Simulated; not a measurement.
Reactions of H₅NSeSi (`N[SiH2][SeH]`).

Isolated molecules relaxed with PBE0-D4/def2-TZVP; ΔE leaves out vibrations. CBS: MP2 limit from def2 TZ/QZ plus the TZ coupled-cluster correction, frozen cores. This one scheme is used for every species. Functionals use def2-TZVPP. Elements past krypton have def2 core potentials. For In, Se, Sn outer-core shells are correlated without core-valence functions, which leaves a few kJ/mol of doubt a bond. Scalar relativity is left out up to krypton. Each species was taken in one conformer, which may not be the lowest. Close contacts that the SMILES don't draw, and that count in the energies: Se···B 2.28 Å in `C#CB[SiH2][SeH]`; In···N 2.39 Å in `N[SiH2][NH][InH2]`.

| reaction | CCSD/CBS(def2) (eV) | HF/CBS(def2) (eV) | ωB97M-V (eV) | r2SCAN-D4 (eV) |
| --- | --- | --- | --- | --- |
| `N[SiH2][SeH]` + `N[SiH](O)Cl` → `N[SiH2]O[SiH](N)Cl` + H₂Se | -0.60 | -0.74 | -0.61 | -0.56 |
| `N[SiH2][SeH]` + `[F][SnH]([F])[F]` → `[F][Sn]([F])([F])[SeH]` + `N[SiH3]` | -0.04 | -0.06 | 0.00 | -0.02 |
| `N[SiH2][SeH]` + `C#CB[SiH2]C` → `C#CB[SiH2][SeH]` + `C[SiH2]N` | 0.09 | 0.53 | 0.01 | -0.03 |
| `N[SiH2][SeH]` + `[NH2][InH2]` → `N[SiH2][NH][InH2]` + H₂Se | -0.30 | -0.22 | -0.27 | -0.22 |
| `N[SiH2][SeH]` + `C[SiH2]C=O` → `C[SiH2][SiH2][SeH]` + `NC=O` | -0.01 | 0.03 | -0.06 | -0.24 |
| `N[SiH2][SeH]` + `FC(F)(F)C(Cl)Cl` → `N[SiH2]C(Cl)Cl` + `FC(F)(F)[SeH]` | 0.98 | 1.06 | 0.92 | 0.93 |
| `N[SiH2][SeH]` + H₂S → `S[SiH2][SeH]` + NH₃ | -0.03 | 0.08 | -0.02 | -0.06 |
| `N[SiH2][SeH]` + `N=C(F)S` → `N=C(F)S[SiH2]N` + H₂Se | 0.04 | 0.07 | 0.00 | 0.03 |
| `N[SiH2][SeH]` + `[CH3][In]([F])[F]` → `[F][In]([F])[SeH]` + `C[SiH2]N` | -0.37 | -0.52 | -0.38 | -0.38 |

(1) Give the CCSD(T)/CBS values in the same order. (Best estimate.)

Largest T1 diagnostic: 0.016, for `[NH2][InH2]`.

Results:

(1) Computed: -0.58, -0.05, 0.00, -0.31, -0.04, 0.96, -0.05, 0.03, -0.36 eV.

Wall-clock times of runs on species here (3 to 13 atoms): PBE0-D4/def2-TZVPP single point (25 runs), 0.25 to 6.5 s each on 2 to 4 threads, plus one NVIDIA H100 GPU for one of the runs; PBE0-D4/def2-TZVP vibrational analysis (21 runs), 2.9 s to 6.3 min each on 2 to 4 threads. They ran on various AMD EPYC and Arm Neoverse processors (where recorded). Some hosts and some GPUs were shared, so the times are rough. The program was a development build.
